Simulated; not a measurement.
A made-up structure of CH$_{4}$B$_{2}$O, singlet:

```
8
angstrom
C -0.4086 0.9321 -0.7699
B 0.0076 -0.2303 0.1540
B 0.3366 -1.5051 1.0123
O 1.0460 -0.3242 1.0739
H -0.0688 1.9025 -0.3998
H 0.0589 0.7706 -1.7489
H -0.2727 -2.1735 1.7225
H 0.5138 -2.5071 1.6221
```

It is relaxed with PBE-D4/def2-SVP and then PBE0-D4/def2-TZVP. Atoms count as bonded within 1.22 times the sum of their covalent radii (H–H: 0.88 Å). The end point is not checked to be a true minimum.

Problem. Does its bonding change? (Judge from chemistry; the calculation decides.)

Solution. Computed: Yes. Formed: none; broken: B2–B3, H7–H8.

Where it ends: The first stage lowers the energy by 5.82 eV in 30 steps. It ends as CH₄B₂O ([BH2][O][B][CH2]):
C1  (-0.044, 1.155, -0.940)
B2  (0.098, 0.087, -0.068)
B3  (0.346, -1.936, 1.605)
O4  (0.234, -0.908, 0.741)
H5  (-0.857, 1.865, -0.844)
H6  (0.649, 1.325, -1.754)
H7  (-0.476, -2.035, 2.466)
H8  (1.261, -2.689, 1.461)
(Å)

Labels in which every atom is bracketed show which atoms are joined, not bond orders.

For scale, one of the runs: PBE0-D4/def2-TZVP relaxation, 148 basis functions, launched by `dft run in.yaml --threads 2 --pin off --events-out ev --progress --plain --max-ram 4352MiB`. Hardware: 2 CPU threads of an Intel Xeon Platinum 8488C, shared host. Wall time about 9.5 s.
